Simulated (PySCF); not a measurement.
Gas-phase reaction: Si(OH)3OCH3 + 4 ethylsilane ⇌ 4 HCHO (formaldehyde) + 5 CH3SiH3

Computed with PySCF (xtb for GFN2) and rigid-rotor harmonic-oscillator thermochemistry at 1 bar. † marks an energy on the PBE0/def2-TZVP geometry and frequencies; other levels use their own. All species are closed-shell singlets. B3LYP is the form with VWN-RPA correlation. Si(OH)3OCH3: computed as isolated molecules; such fragments, hydroxides, amides, oligomers or adducts are transient or little studied in the gas.

M06-2X/def2-TZVP† gives ΔH°(298 K) = 903 kJ.

Q: What do B3LYP/def2-TZVP†, BLYP/def2-TZVP†, GFN2-xTB give?

A: B3LYP/def2-TZVP†: 755 kJ; BLYP/def2-TZVP†: 667 kJ; GFN2-xTB: 972 kJ. For scale, ΔH°(298 K) is 903 kJ at this level, 855 kJ at ωB97M-V/def2-TZVP†, and runs from 667 to 1002 kJ over the 18 levels computed.
